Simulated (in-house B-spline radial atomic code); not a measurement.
Orbital energies and mean radii along the 95-electron series, configuration [Rn] 5f9. The effective charge is n√(-2ε), a non-relativistic measure. Computed with an all-electron radial atomic-structure program (B-spline basis): Dirac-Hartree-Fock, average of the configuration, finite nuclei.

For ions that NIST doesn't list, the configuration is carried over from the isoelectronic series.

```json
{"ion": "Bk2+", "Z": "97", "energy of 6p1/2 (Eh)": "-1.9827", "mean radius of 6p1/2 (bohr)": "1.496", "energy of 5p3/2 (Eh)": "-10.187", "mean radius of 5p3/2 (bohr)": "0.70372", "energy of 6s1/2 (Eh)": "-2.9025", "mean radius of 6s1/2 (bohr)": "1.3555", "effective charge of 6p1/2": "11.948"}
{"ion": "Cf3+", "Z": "98", "energy of 6p1/2 (Eh)": "-2.5478", "mean radius of 6p1/2 (bohr)": "1.4345", "energy of 5p3/2 (Eh)": "-11.134", "mean radius of 5p3/2 (bohr)": "0.69037", "energy of 6s1/2 (Eh)": "-3.5203", "mean radius of 6s1/2 (bohr)": "1.3102", "effective charge of 6p1/2": "13.544"}
{"ion": "Es4+", "Z": "99", "energy of 6p1/2 (Eh)": "-3.1735", "mean radius of 6p1/2 (bohr)": "1.3761", "energy of 5p3/2 (Eh)": "-12.165", "mean radius of 5p3/2 (bohr)": "0.67731", "energy of 6s1/2 (Eh)": "-4.2021", "mean radius of 6s1/2 (bohr)": "1.2659", "effective charge of 6p1/2": "15.116"}
{"ion": "Fm5+", "Z": "100", "energy of 6p1/2 (Eh)": "-3.8522", "mean radius of 6p1/2 (bohr)": "1.3218", "energy of 5p3/2 (Eh)": "-13.268", "mean radius of 5p3/2 (bohr)": "0.66459", "energy of 6s1/2 (Eh)": "-4.9387", "mean radius of 6s1/2 (bohr)": "1.2236", "effective charge of 6p1/2": "16.654"}
{"ion": "Md6+", "Z": "101", "energy of 6p1/2 (Eh)": "-4.5802", "mean radius of 6p1/2 (bohr)": "1.2715", "energy of 5p3/2 (Eh)": "-14.435", "mean radius of 5p3/2 (bohr)": "0.65222", "energy of 6s1/2 (Eh)": "-5.7259", "mean radius of 6s1/2 (bohr)": "1.1836", "effective charge of 6p1/2": "18.16"}
{"ion": "No7+", "Z": "102", "energy of 6p1/2 (Eh)": "-5.3553", "mean radius of 6p1/2 (bohr)": "1.2251", "energy of 5p3/2 (Eh)": "-15.664", "mean radius of 5p3/2 (bohr)": "0.6402", "energy of 6s1/2 (Eh)": "-6.5611", "mean radius of 6s1/2 (bohr)": "1.1459", "effective charge of 6p1/2": "19.636"}
{"ion": "Lr8+", "Z": "103", "energy of 6p1/2 (Eh)": "-6.1761", "mean radius of 6p1/2 (bohr)": "1.1821", "energy of 5p3/2 (Eh)": "-16.95", "mean radius of 5p3/2 (bohr)": "0.62853", "energy of 6s1/2 (Eh)": "-7.4426", "mean radius of 6s1/2 (bohr)": "1.1105", "effective charge of 6p1/2": "21.087"}
{"ion": "Rf9+", "Z": "104", "energy of 6p1/2 (Eh)": "-7.0419", "mean radius of 6p1/2 (bohr)": "1.1422", "energy of 5p3/2 (Eh)": "-18.291", "mean radius of 5p3/2 (bohr)": "0.61722", "energy of 6s1/2 (Eh)": "-8.3698", "mean radius of 6s1/2 (bohr)": "1.0771", "effective charge of 6p1/2": "22.517"}
{"ion": "Db10+", "Z": "105", "energy of 6p1/2 (Eh)": "-7.952", "mean radius of 6p1/2 (bohr)": "1.1049", "energy of 5p3/2 (Eh)": "-19.686", "mean radius of 5p3/2 (bohr)": "0.60624", "energy of 6s1/2 (Eh)": "-9.3417", "mean radius of 6s1/2 (bohr)": "1.0456", "effective charge of 6p1/2": "23.928"}
{"ion": "Sg11+", "Z": "106", "energy of 6p1/2 (Eh)": "-8.9063", "mean radius of 6p1/2 (bohr)": "1.0701", "energy of 5p3/2 (Eh)": "-21.133", "mean radius of 5p3/2 (bohr)": "0.59561", "energy of 6s1/2 (Eh)": "-10.358", "mean radius of 6s1/2 (bohr)": "1.0158", "effective charge of 6p1/2": "25.323"}
{"ion": "Bh12+", "Z": "107", "energy of 6p1/2 (Eh)": "-9.9047", "mean radius of 6p1/2 (bohr)": "1.0375", "energy of 5p3/2 (Eh)": "-22.631", "mean radius of 5p3/2 (bohr)": "0.58529", "energy of 6s1/2 (Eh)": "-11.419", "mean radius of 6s1/2 (bohr)": "0.98765", "effective charge of 6p1/2": "26.705"}
{"ion": "Hs13+", "Z": "108", "energy of 6p1/2 (Eh)": "?", "mean radius of 6p1/2 (bohr)": "?", "energy of 5p3/2 (Eh)": "?", "mean radius of 5p3/2 (bohr)": "?", "energy of 6s1/2 (Eh)": "?", "mean radius of 6s1/2 (bohr)": "?", "effective charge of 6p1/2": "?"}
{"ion": "Mt14+", "Z": "109", "energy of 6p1/2 (Eh)": "-12.034", "mean radius of 6p1/2 (bohr)": "0.97784", "energy of 5p3/2 (Eh)": "-25.778", "mean radius of 5p3/2 (bohr)": "0.5656", "energy of 6s1/2 (Eh)": "-13.674", "mean radius of 6s1/2 (bohr)": "0.93559", "effective charge of 6p1/2": "29.436"}
{"ion": "Ds15+", "Z": "110", "energy of 6p1/2 (Eh)": "?", "mean radius of 6p1/2 (bohr)": "?", "energy of 5p3/2 (Eh)": "?", "mean radius of 5p3/2 (bohr)": "?", "energy of 6s1/2 (Eh)": "?", "mean radius of 6s1/2 (bohr)": "?", "effective charge of 6p1/2": "?"}
{"ion": "Rg16+", "Z": "111", "energy of 6p1/2 (Eh)": "-14.342", "mean radius of 6p1/2 (bohr)": "0.9245", "energy of 5p3/2 (Eh)": "-29.12", "mean radius of 5p3/2 (bohr)": "0.54708", "energy of 6s1/2 (Eh)": "-16.108", "mean radius of 6s1/2 (bohr)": "0.88846", "effective charge of 6p1/2": "32.134"}
{"ion": "Cn17+", "Z": "112", "energy of 6p1/2 (Eh)": "-15.564", "mean radius of 6p1/2 (bohr)": "0.89984", "energy of 5p3/2 (Eh)": "-30.864", "mean radius of 5p3/2 (bohr)": "0.53823", "energy of 6s1/2 (Eh)": "-17.393", "mean radius of 6s1/2 (bohr)": "0.8665", "effective charge of 6p1/2": "33.475"}
{"ion": "Fl19+", "Z": "114", "energy of 6p1/2 (Eh)": "?", "mean radius of 6p1/2 (bohr)": "?", "energy of 5p3/2 (Eh)": "?", "mean radius of 5p3/2 (bohr)": "?", "energy of 6s1/2 (Eh)": "?", "mean radius of 6s1/2 (bohr)": "?", "effective charge of 6p1/2": "?"}
{"ion": "Mc20+", "Z": "115", "energy of 6p1/2 (Eh)": "-19.509", "mean radius of 6p1/2 (bohr)": "0.83254", "energy of 5p3/2 (Eh)": "-36.38", "mean radius of 5p3/2 (bohr)": "0.51322", "energy of 6s1/2 (Eh)": "-21.525", "mean radius of 6s1/2 (bohr)": "0.80608", "effective charge of 6p1/2": "37.479"}
{"ion": "Lv21+", "Z": "116", "energy of 6p1/2 (Eh)": "-20.92", "mean radius of 6p1/2 (bohr)": "0.81203", "energy of 5p3/2 (Eh)": "-38.313", "mean radius of 5p3/2 (bohr)": "0.50536", "energy of 6s1/2 (Eh)": "-22.997", "mean radius of 6s1/2 (bohr)": "0.78755", "effective charge of 6p1/2": "38.81"}
{"ion": "Ts22+", "Z": "117", "energy of 6p1/2 (Eh)": "-22.38", "mean radius of 6p1/2 (bohr)": "0.79236", "energy of 5p3/2 (Eh)": "-40.293", "mean radius of 5p3/2 (bohr)": "0.49773", "energy of 6s1/2 (Eh)": "-24.517", "mean radius of 6s1/2 (bohr)": "0.76973", "effective charge of 6p1/2": "40.142"}
{"ion": "Og23+", "Z": "118", "energy of 6p1/2 (Eh)": "-23.89", "mean radius of 6p1/2 (bohr)": "0.77345", "energy of 5p3/2 (Eh)": "-42.319", "mean radius of 5p3/2 (bohr)": "0.4903", "energy of 6s1/2 (Eh)": "-26.087", "mean radius of 6s1/2 (bohr)": "0.75256", "effective charge of 6p1/2": "41.474"}
```

Q: Fill in the row of Hs13+.

A: energy of 6p1/2 (Eh): -10.947; mean radius of 6p1/2 (bohr): 1.0068; energy of 5p3/2 (Eh): -24.18; mean radius of 5p3/2 (bohr): 0.57529; energy of 6s1/2 (Eh): -12.525; mean radius of 6s1/2 (bohr): 0.96094; effective charge of 6p1/2: 28.075.

Q: Fill in the row of Ds15+.

A: energy of 6p1/2 (Eh): -13.165; mean radius of 6p1/2 (bohr): 0.95046; energy of 5p3/2 (Eh): -27.425; mean radius of 5p3/2 (bohr): 0.5562; energy of 6s1/2 (Eh): -14.868; mean radius of 6s1/2 (bohr): 0.91147; effective charge of 6p1/2: 30.788.

Q: Fill in the row of Fl19+.

A: energy of 6p1/2 (Eh): -18.147; mean radius of 6p1/2 (bohr): 0.85396; energy of 5p3/2 (Eh): -34.494; mean radius of 5p3/2 (bohr): 0.52131; energy of 6s1/2 (Eh): -20.1; mean radius of 6s1/2 (bohr): 0.82538; effective charge of 6p1/2: 36.147.

Q: How does the screening of 6p1/2 change?

A: Z less the effective charge goes from 85.05 at Z = 97 to 76.53 at Z = 118.

Time and hardware: 21 timed runs behind this needed 1.2 to 2.5 s of wall time each (median 1.7 s), on one thread (processor not recorded).
